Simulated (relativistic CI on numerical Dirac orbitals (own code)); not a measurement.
**Forbidden transitions in Cf⁵⁰⁺**

Calculated at this level of theory: Dirac-Coulomb-Breit CI, orbitals from a KLI potential per configuration, model QED, unscaled Slater integrals (own radial code, finite nucleus).

Configuration list (outside the closed core [Ar] 3d10): 4s2 4p6 4d10 4f2, 4s2 4p6 4d9 4f3, 4s2 4p5 4d10 4f3, 4s2 4p6 4d10 4f 5s, 4s2 4p6 4d10 4f 5p, 4s 4p6 4d10 4f3, 4s2 4p6 4d10 5s2, 4s2 4p6 4d9 4f2 5s, 4s2 4p6 4d10 4f 5d, 4s2 4p6 4d10 5s 5p, 4s2 4p6 4d10 4f 5f, 4s2 4p6 4d9 4f2 5p, 4s2 4p6 4d10 5p 5d, 4s2 4p6 4d10 4f 5g, 4s2 4p6 4d10 4f 6s, 4s2 4p5 4d10 4f2 5s, 4s2 4p6 4d10 4f 6p, 4s2 4p6 4d10 4f 6d, 4s2 4p6 4d10 4f 6f, 4s 4p6 4d10 4f 5s2, 4s2 4p6 4d10 4f 7s, 4s 4p6 4d10 4f2 5s, 4s2 4p6 4d10 4f 7p, 4s 4p6 4d10 4f 5p2, 4s2 4p6 4d10 5p2, 4s2 4p6 4d9 5s 5p2, 4s2 4p6 4d10 5s 5d, 4s2 4p6 4d9 5s2 5d, 4p6 4d10 4f4, 4p6 4d9 4f5, 4p5 4d10 4f5, 4p6 4d9 4f4 5s, 4s2 4p6 4d10 5d2, 4s2 4p6 4d9 5s 5d2, 4p6 4d10 4f2 5s2, 4p6 4d9 4f3 5s2, 4p5 4d10 4f3 5s2, 4p6 4d10 4f 5s2 5p. Double excitations out of closed p, d and f shells are left out; levels of such configurations are missing from the list, as are those of other unlisted configurations, and high levels can miss mixing partners. These lack a partner that the ground configuration has and come out too high: 4s2 4p6 4d9 4f2 5p, 4s2 4p5 4d10 4f2 5s.

```csv
λ vac (nm),Lower,Upper,Type,A (s⁻¹),E lower (eV),E upper (eV)
3.5265,4s2 4p6 4d10 4f2 1I_6 [7],4s2 4p6 4d9 4f3 3K°_8 [151],M2,1.42e+05,29.939,381.518
3.5533,4s2 4p6 4d10 4f2 1I_6 [7],4s2 4p6 4d9 4f3 3K°_8 [139],M2,1.76e+04,29.939,378.864
3.6125,4s2 4p6 4d10 4f2 1I_6 [7],4s2 4p6 4d9 4f3 3K°_8 [121],M2,3.83e+04,29.939,373.153
3.7204,4s2 4p6 4d10 4f2 3H_6 [10],4s2 4p6 4d9 4f3 3K°_8 [139],M2,8.05e+03,45.609,378.864
3.7270,4s2 4p6 4d10 4f2 1I_6 [7],4s2 4p6 4d9 4f3 3K°_8 [83],M2,4.58e+03,29.939,362.605
36.860,4s2 4p6 4d10 4f2 3P_1 [9],4s2 4p6 4d10 4f2 1S_0 [13],M1,2.73e+05,34.629,68.266
41.785,4s2 4p6 4d10 4f2 3F_3 [6],4s2 4p6 4d10 4f2 3P_2 [12],M1,3.46e+04,23.932,53.604
42.065,4s2 4p6 4d10 4f2 3F_2 [2],4s2 4p6 4d10 4f2 3P_1 [9],M1,1.13e+04,5.155,34.629
43.961,4s2 4p6 4d9 4f3 5L°_8 [35],4s2 4p6 4d9 4f3 3K°_8 [110],M1,3.16e+04,342.360,370.563
45.524,4s2 4p6 4d9 4f3 3M°_9 [43],4s2 4p6 4d9 4f3 3L°_9 [125],M1,1.80e+04,347.034,374.268
47.470,4s2 4p6 4d9 4f3 3M°_9 [43],4s2 4p6 4d9 4f3 3K°_8 [121],M1,1.51e+04,347.034,373.153
48.363,4s2 4p6 4d10 4f2 3F_2 [2],4s2 4p6 4d10 4f2 3P_2 [8],M1,5.88e+04,5.155,30.791
48.665,4s2 4p6 4d9 4f3 3M°_10 [48],4s2 4p6 4d9 4f3 3L°_9 [125],M1,1.30e+04,348.792,374.268
49.477,4s2 4p6 4d9 4f3 3L°_7 [18],4s2 4p6 4d9 4f3 3L°_8 [56],M1,6.26e+03,325.644,350.703
49.855,4s2 4p6 4d10 4f2 3H_5 [4],4s2 4p6 4d10 4f2 3F_4 [11],M1,7.86e+03,20.905,45.774
50.187,4s2 4p6 4d10 4f2 3H_5 [4],4s2 4p6 4d10 4f2 3H_6 [10],M1,1.06e+05,20.905,45.609
51.937,4s2 4p6 4d9 4f3 3L°_9 [72],4s2 4p6 4d9 4f3 3M°_10 [155],M1,3.14e+04,358.711,382.583
52.643,4s2 4p6 4d10 4f2 3H_4 [1],4s2 4p6 4d10 4f2 1G_4 [5],M1,3.39e+04,0.000,23.552
52.694,4s2 4p6 4d9 4f3 3M°_9 [43],4s2 4p6 4d9 4f3 3K°_8 [110],M1,1.35e+04,347.034,370.563
53.965,4s2 4p6 4d9 4f3 3M°_10 [48],4s2 4p6 4d9 4f3 3N°_11 [117],M1,3.85e+04,348.792,371.766
54.018,4s2 4p6 4d9 4f3 5L°_9 [87],4s2 4p6 4d9 4f3 3M°_10 [162],M1,9.82e+04,363.196,386.148
54.319,4s2 4p6 4d9 4f3 3L°_8 [56],4s2 4p6 4d9 4f3 5K°_9 [124],M1,2.19e+04,350.703,373.528
54.349,4s2 4p6 4d10 4f2 3P_2 [8],4s2 4p6 4d10 4f2 3P_2 [12],M1,8.05e+04,30.791,53.604
54.743,4s2 4p6 4d9 4f3 5K°_7 [36],4s2 4p6 4d9 4f3 5K°_8 [95],M1,1.10e+05,343.508,366.157
55.227,4s2 4p6 4d9 4f3 3L°_8 [56],4s2 4p6 4d9 4f3 3K°_8 [121],M1,2.74e+04,350.703,373.153
55.794,4s2 4p6 4d10 4f2 1G_4 [5],4s2 4p6 4d10 4f2 3F_4 [11],M1,5.57e+04,23.552,45.774
56.765,4s2 4p6 4d10 4f2 3F_3 [6],4s2 4p6 4d10 4f2 3F_4 [11],M1,6.46e+04,23.932,45.774
56.971,4s2 4p6 4d9 4f3 3L°_7 [49],4s2 4p6 4d9 4f3 3K°_8 [110],M1,4.68e+04,348.800,370.563
59.309,4s2 4p6 4d10 4f2 3H_4 [1],4s2 4p6 4d10 4f2 3H_5 [4],M1,1.00e+05,0.000,20.905
59.504,4s2 4p6 4d9 4f3 5L°_8 [35],4s2 4p6 4d9 4f3 5L°_9 [87],M1,1.26e+05,342.360,363.196
62.100,4s2 4p6 4d9 4f3 5L°_10 [96],4s2 4p6 4d9 4f3 3M°_10 [162],M1,4.50e+04,366.183,386.148
63.189,4s2 4p6 4d9 4f3 3K°_7 [73],4s2 4p6 4d9 4f3 3K°_8 [139],M1,2.75e+04,359.243,378.864
64.746,4s2 4p6 4d9 4f3 3M°_9 [43],4s2 4p6 4d9 4f3 5L°_10 [96],M1,3.32e+04,347.034,366.183
65.343,4s2 4p6 4d10 4f2 3P_1 [9],4s2 4p6 4d10 4f2 3P_2 [12],M1,2.24e+04,34.629,53.604
65.554,4s2 4p6 4d9 4f3 3K°_8 [83],4s2 4p6 4d9 4f3 3K°_8 [151],M1,2.67e+04,362.605,381.518
65.718,4s2 4p6 4d9 4f3 1L°_8 [63],4s2 4p6 4d9 4f3 5K°_9 [124],M1,2.29e+04,354.662,373.528
66.029,4s2 4p6 4d10 4f2 3F_2 [2],4s2 4p6 4d10 4f2 3F_3 [6],M1,6.12e+04,5.155,23.932
67.052,4s2 4p6 4d9 4f3 1L°_8 [63],4s2 4p6 4d9 4f3 3K°_8 [121],M1,1.57e+04,354.662,373.153
71.289,4s2 4p6 4d9 4f3 3M°_10 [48],4s2 4p6 4d9 4f3 5L°_10 [96],M1,3.62e+04,348.792,366.183
74.170,4s2 4p6 4d9 4f3 3L°_7 [18],4s2 4p6 4d9 4f3 5L°_8 [35],M1,7.72e+04,325.644,342.360
76.712,4s2 4p6 4d9 4f3 3M°_9 [43],4s2 4p6 4d9 4f3 5L°_9 [87],M1,1.68e+04,347.034,363.196
79.121,4s2 4p6 4d10 4f2 1I_6 [7],4s2 4p6 4d10 4f2 3H_6 [10],M1,1.51e+04,29.939,45.609
79.168,4s2 4p6 4d10 4f2 3P_0 [3],4s2 4p6 4d10 4f2 3P_1 [9],M1,2.68e+04,18.968,34.629
83.678,4s2 4p6 4d9 4f3 3L°_9 [72],4s2 4p6 4d9 4f3 5K°_9 [124],M1,2.29e+04,358.711,373.528
137.24,4s2 4p6 4d10 4f2 3H_5 [4],4s2 4p6 4d10 4f2 1I_6 [7],M1,3.43e+03,20.905,29.939
```

Terms are leading LS components. Brackets give the number of a level in order of energy, since labels repeat. The list gives strong lines, with weight on those to low levels, among the lowest 400 of 7984 levels, so that lines to higher ones, which can be the strongest, are missing. Levels whose partners in the same complex of configurations lie outside the list can be far off, and so can their lines. Rates are taken at the computed energies, electric ones in the length gauge.

At this charge energies of transitions that change n are usually good to better than 1 %, and those within a shell (Δn = 0) to a few per cent.

LS names give the leading component of a level, which can be under half, so a name can repeat, a term be missing and a line seem to break the LS rules.

The calculation behind this needed 8.7 s (wall time) on one thread of Intel Xeon 6975P-C (Granite Rapids). The host was shared with other jobs.
